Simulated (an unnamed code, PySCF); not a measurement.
Reaction R1 + R2 → P1, each structure at its B3LYP-D3(BJ)/def2-TZVP stationary point, reached from a drawn start (curvature not checked).
R1, H2O (SMILES O) (charge 0, multiplicity 1):
```xyz
3

O      0.0000     0.0000     0.3896
H      0.0000     0.7650    -0.1949
H      0.0000    -0.7650    -0.1949
```
R2, ClCuH2O (SMILES O.[Cl][Cu]) (charge 0, multiplicity 1):
| atom | x (Å) | y (Å) | z (Å) |
|---|---|---|---|
| Cl | -3.0702 | 0.0000 | 0.0000 |
| Cu | -0.9802 | 0.0000 | 0.0000 |
| O | 0.9796 | 0.0000 | 0.0000 |
| H | 1.5354 | -0.2157 | 0.7549 |
| H | 1.5354 | 0.2157 | -0.7549 |
P1, ClCuH4O2 (SMILES O.O.[Cl][Cu]) (charge 0, multiplicity 1):
```xyz
8

Cl    -2.775    -0.162     0.809
Cu    -1.373     0.077    -0.742
O      0.432     0.205    -1.529
H      0.911     0.098    -0.672
H      0.699     1.046    -1.917
O      0.895    -0.168     1.126
H     -0.039    -0.128     1.397
H      1.251    -0.967     1.529
```

P less R. No zero-point or thermal terms; no spin–orbit coupling. One arrangement of each flexible species, with no search for the lowest. No counterpoise correction.

Codes used: the unnamed code with Gaussian orbitals; PySCF for the D3/D4 terms. All values are computed, each at the level named.

Problem. One of these levels gives -30.0 kJ/mol for the reaction energy. Which one is it?
(A) BLYP/def2-TZVPPD
(B) PBE-D3(BJ)/def2-TZVPPD
(C) BHLYP-D4/def2-TZVPPD
(D) HF/def2-TZVPPD

Solution. D, HF/def2-TZVPPD. The others give -56.3 (PBE-D3(BJ)/def2-TZVPPD), -39.3 (BLYP/def2-TZVPPD), -49.8 (BHLYP-D4/def2-TZVPPD)
